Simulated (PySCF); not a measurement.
Give a PBE0-D3(BJ)/def2-SVP geometry of Cu(CO)Ph (`[O+]#[C-]->[Cu][c]1ccccc1`). (Singlet state.)

```
atom  x, y, z in Å
Cu1   -0.0138   -0.0385    2.4714
C2    -0.0199   -0.0710    4.3140
O3    -0.0272   -0.0856    5.4435
C4    -0.0058   -0.0077    0.5623
C5    -1.1923   -0.1133   -0.1904
C6    -1.1912   -0.0963   -1.5856
C7     0.0106    0.0285   -2.2815
C8     1.2042    0.1357   -1.5694
C9     1.1887    0.1172   -0.1739
H10   -2.1571   -0.2119    0.3187
H11   -2.1337   -0.1802   -2.1346
H12    0.0165    0.0421   -3.3747
H13    2.1535    0.2338   -2.1046
H14    2.1481    0.2037    0.3480
```

Any rigid rotation of these coordinates is as good. Atoms count from 1 in this order. Cu1 (copper bonded to 2 C) is linear (angle 179.9°). The 2 C–Cu bonds span 1.843 Å (Cu1–C2) to 1.909 Å (Cu1–C4), a spread of 0.066 Å. The 9 heavy atoms lie in one plane (0.002 Å rms).

Bonds between heavy atoms (Å): Cu1–C2 1.843, Cu1–C4 1.909, C2–O3 1.130, C4–C5 1.409, C4–C9 1.409, C5–C6 1.395, C6–C7 1.394, C7–C8 1.394, C8–C9 1.396.

Theory: PySCF 2.14.0, PBE0-D3(BJ)/def2-SVP geometry optimisation, gas phase.

Point group: C2v (tolerance 0.08 Å). No PBE0-D3(BJ)/def2-SVP frequencies stand behind this structure, so it isn't proved a minimum. Torsions: Cu1–C4–C5–C6 180°, Cu1–C4–C9–C8 180°, C4–C5–C6–C7 0°, C5–C6–C7–C8 0°, C6–C7–C8–C9 0°.

Time: 3.5 min of wall time; peak memory 0.70 GiB. Hardware: one thread, Arm Neoverse V1 (aarch64), no GPU, on a shared host. This is the geometry optimisation.
